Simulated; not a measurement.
Consider the ligand exchange at a Zn–O bond: `[ZnH][O][GeH3]` + `O[SiH2]F` → `F[SiH2][O][ZnH]` + `[OH][GeH3]`.

Gas-phase electronic energies from the program, PBE0-D4/def2-TZVP geometries. CCSD(T)/CBS is the MP2 limit (def2-TZVPP, def2-QZVPP) plus CCSD(T) − MP2 in def2-TZVPP, frozen cores. DFT in def2-TZVPP. For Ge outer-core shells are correlated without core-valence functions, which leaves a few kJ/mol of doubt a bond. Scalar relativity is left out up to krypton. Each species was taken in one conformer, which may not be the lowest.

```
          level  ΔE (eV)
        BLYP-D4    -0.18
CCSD/def2-TZVPP    -0.21
```

**Question.** What does CCSD(T)/CBS give? (An estimate is asked.)

**Answer.** The program gave: -0.20 eV. The listed levels differ from it by 0.02, -0.01 eV.

Largest T1 diagnostic among the species: 0.016.

From BLYP to BHLYP (50 % exact exchange), in def2-TZVPP and without D4, ΔE moves by −0.05 eV. In def2-TZVPP, CCSD(T) changes the Hartree–Fock value by +0.06 eV (the triples alone add +0.02 eV) and MP2 by +0.09 eV. Leaving LDA and LC-ωPBE aside and taking each functional with its dispersion term where it has one, the values, not all of them listed here, spread over 0.05 eV, from BHLYP-D4 to PBE-D4.

Wall-clock times of runs on species here (6 to 7 atoms): BLYP-D4/def2-TZVPP single point (4 runs), 0.35 to 1.9 s each; PBE0-D4/def2-TZVP vibrational analysis (4 runs), 11 to 86 s each. They ran on 2 to 4 threads of various AMD EPYC and Intel Xeon processors (where recorded). Some hosts were shared, so the times are rough. The program was a development build.
